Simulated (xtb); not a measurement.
The aim was a calculation of C3H3, doublet, at a GFN2-xTB geometry with xtb with GFN2-xTB with ALPB(water).

xtb was given this input:
```
$ xtb mol.xyz --gfn 2 --chrg 0 --uhf 1 --alpb water --json

# file mol.xyz
6

C     0.01666932   -0.11091760    0.82667082
C     0.00408853   -0.69905031   -0.53382474
C    -0.02162935    0.58225352   -0.59208061
H     0.93754951   -0.07354811    1.39599007
H    -0.88439594   -0.10866141    1.42801722
Hh    -0.04792456    1.54849588   -1.02860011
```

What the program printed (banner, timings and long lists left out):

```
########################################################################
[ERROR] Program stopped due to fatal error
-2- reading geometry input 'mol.xyz' failed
-1- Error: Cannot map symbol to atomic number
 --> mol.xyz:8:1-2
  |
8 | Hh    -0.04792456    1.54849588   -1.02860011
  | ^^ unknown element
  |
########################################################################
```

Q: Diagnose this run.

A: The element symbol of atom 6 was typed as Hh. The program stops before any SCF cycle: `-1- Error: Cannot map symbol to atomic number`. Mend: type H.
```diff
-Hh    -0.04792456    1.54849588   -1.02860011
+H     -0.04792456     1.54849588    -1.02860011
```
The mended run converges to -7.73949 Eh.
